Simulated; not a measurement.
`O[Si](O)(O)[O][GaH2]` + HCl → `O[Si](O)(O)Cl` + `[OH][GaH2]`  (ligand exchange at the Si–O bond)

Program: an electronic-structure code. Geometries: PBE0-D4/def2-TZVP. ΔE: electronic, gas phase. CCSD(T)/CBS is the MP2 limit (def2-TZVPP, def2-QZVPP) plus CCSD(T) − MP2 in def2-TZVPP, frozen cores. This one scheme is used for every species. Functionals use def2-TZVPP. B3LYP here is the variant with VWN-RPA as its local correlation; programs differ in this. For Ga outer-core shells are correlated without core-valence functions, which leaves a few kJ/mol of doubt a bond. Scalar relativity is left out up to krypton. One conformer a species, not always the lowest. Close contacts that the SMILES don't draw, and that count in the energies: Ga···O 2.20 Å in `O[Si](O)(O)[O][GaH2]`.

CCSD(T)/CBS gives +40.7 kJ/mol.

(1) Another level gave +32.2 kJ/mol. Which?
A. B3LYP/def2-TZVPP
B. BLYP/def2-TZVPP
C. PBE0-D4/def2-TZVPP
D. RPA@PBE/def2-TZVPP

Largest T1 diagnostic among the species: 0.015.

Answers

(1) C. PBE0-D4 32.2, BLYP 18.5, RPA@PBE/def2-TZVPP 49.1, B3LYP 26.4 kJ/mol.

From PBE to PBE0 (25 % exact exchange), in def2-TZVPP and without D4, ΔE moves by +7.3 kJ/mol. The D4 term adds +6.4 kJ/mol with B3LYP and +3.7 kJ/mol with PBE0; it sums over pairs of atoms, weighted by their polarisabilities, and B3LYP, whose exchange is more repulsive, gets the larger term. At CCSD(T), def2-SVP lies +14.0 kJ/mol from the extrapolated value and def2-TZVPP +6.6 kJ/mol.

CCSD(T)/CBS has its own doubt, a few kJ/mol and more with outer-core shells, so smaller differences from it don't rank the levels.

Wall-clock times of runs on species here (2 to 11 atoms): CCSD(T)/def2-SVP single point (4 runs), 0.1 to 5 s each on 2 to 4 threads, plus one NVIDIA H100 GPU for one of the runs; PBE0-D4/def2-TZVP vibrational analysis (4 runs), 1.5 s to 2.8 min each on 2 to 4 threads, plus one NVIDIA H100 GPU for one of the runs. The processor was AMD EPYC 7R13 (where recorded). Some hosts and some GPUs were shared with other jobs. The program was a development build.
